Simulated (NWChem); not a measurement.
```tsv
	SMILES	formula	geometry optimised at
A	C[Si](O)(O)F	CH5FO2Si	PBE0/def2-SVP
B	N#CC1=C[SiH2]O1	C3H3NOSi	PBE0/def2-SVP
C	CO[SiH](O)F	CH5FO2Si	PBE0/def2-SVP
D	C#C[SiH2]N=C=O	C3H3NOSi	PBE0/def2-SVP
```

**Question.** Rank by solvation free energy in water, lowest first, as NWChem gives it at PBE0/def2-SVP with SMD on gas-phase geometries. Flexible species stand in one conformer each, which need not be the lowest.

**Answer.** A (-7.9 kcal/mol), C (-4.4 kcal/mol), B (-1.2 kcal/mol), D (3.7 kcal/mol)
